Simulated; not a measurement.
Reactions of CH8AlNSSi, SMILES `CS[SiH2][AlH][NH2]`.

Calculated with an electronic-structure code (gas phase, PBE0-D4/def2-TZVP geometries, no zero-point term in ΔE). CCSD(T)/CBS adds triple-zeta CCSD(T) − MP2 to the extrapolated MP2 energy (def2 sets, frozen cores). This one scheme is used for every species. Functionals use def2-TZVPP. def2 core potentials past Kr. For Ga, I, In, Se outer-core shells are correlated without core-valence functions, which leaves a few kJ/mol of doubt a bond. Scalar relativity is left out up to krypton. One conformer a species, not always the lowest.

| reaction | PBE-D4 (eV) | CCSD(T)/CBS(def2) (eV) |
| --- | --- | --- |
| `CS[SiH2][AlH][NH2]` + CH₃NH₂ → `CS[SiH3]` + `C[NH][AlH][NH2]` | -0.62 | -0.84 |
| `CS[SiH2][AlH][NH2]` + HI → `CS[SiH2]I` + `[NH2][AlH2]` | -0.77 | -0.94 |
| `CS[SiH2][AlH][NH2]` + `O[SiH2]S` → `CS[SiH2][SiH2]S` + `[NH2][AlH][OH]` | -0.42 | -0.42 |
| `CS[SiH2][AlH][NH2]` + `O[BH][GaH2]` → `CS[SiH2]BO` + `[NH2][AlH][GaH2]` | -0.13 | -0.15 |
| `CS[SiH2][AlH][NH2]` + `[AlH2][BH]Cl` → `[NH2][AlH][AlH2]` + `CS[SiH2]BCl` | -0.06 | -0.09 |
| `CS[SiH2][AlH][NH2]` + `[OH][InH2]` → `C[O][InH2]` + `[NH2][AlH][SiH2]S` | 0.50 | 0.50 |
| `CS[SiH2][AlH][NH2]` + `S[SiH2]S` → `[NH2][AlH][SiH2]S` + `CS[SiH2]S` | -0.08 | -0.08 |
| `CS[SiH2][AlH][NH2]` + `O[SiH](F)[SeH]` → `C[Se][SiH](O)F` + `[NH2][AlH][SiH2]S` | -0.04 | -0.07 |
| `CS[SiH2][AlH][NH2]` + `C#CC(=C)O` → `[NH2][AlH][SiH2]O` + `C#CC(=C)SC` | -0.32 | -0.50 |
| `CS[SiH2][AlH][NH2]` + `CNBO` → `C[NH][AlH][NH2]` + `CS[SiH2]BO` | 0.82 | 0.70 |

Largest T1 diagnostic: 0.017, for `[OH][InH2]`.

Wall-clock times of runs on species here (2 to 13 atoms): PBE-D4/def2-TZVPP single point (27 runs), 0.4 to 7 s each; PBE0-D4/def2-TZVPP single point (27 runs), 0.35 to 10 s each; CCSD(T)/def2-TZVPP single point (27 runs), 0.8 s to 15 min each; PBE0-D4/def2-TZVP vibrational analysis (23 runs), 3.6 s to 3.6 min each. They ran on 2 to 4 threads of various AMD EPYC, Arm Neoverse and Intel Xeon processors (where recorded). Some hosts were shared, and the program was a development build.
